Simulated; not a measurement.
Results of the Gaussian-basis code of the program.

A structure relaxed at PBE0-D4/def2-TZVP, charge 0, multiplicity 1:

```xyz
11

C     1.252    1.526   -0.976
In    1.064   -0.246    0.199
Cl    1.485   -2.385   -0.693
Cl    1.371   -0.234    2.535
As   -1.732   -0.864    0.519
H     1.770    2.288   -0.396
H     0.263    1.893   -1.252
H     1.817    1.298   -1.880
H    -2.896   -0.116   -0.087
H    -2.147   -2.249    0.096
H    -2.246   -0.912    1.934
```

(1) Give its formula and SMILES.

(2) Point group (tolerance 0.08 Å, 0.16 Å for H)?

(3) Summarise the bond lengths by kind.

Results:

(1) CH6AsCl2In, `[CH3][In-]([Cl])([Cl])[AsH3+]`.

(2) Cs.

(3) 1 × C–In 2.135 Å; 3 × C–H 1.089 to 1.090 Å; 2 × Cl–In 2.355 Å; 1 × As–In 2.881 Å; 3 × As–H 1.506 to 1.511 Å.

Wall time of a run on this molecule: PBE0-D4/def2-TZVP vibrational analysis, 3.2 min. It ran on one NVIDIA H100 GPU, with 2 threads (processor not recorded). Shared GPU; development build.
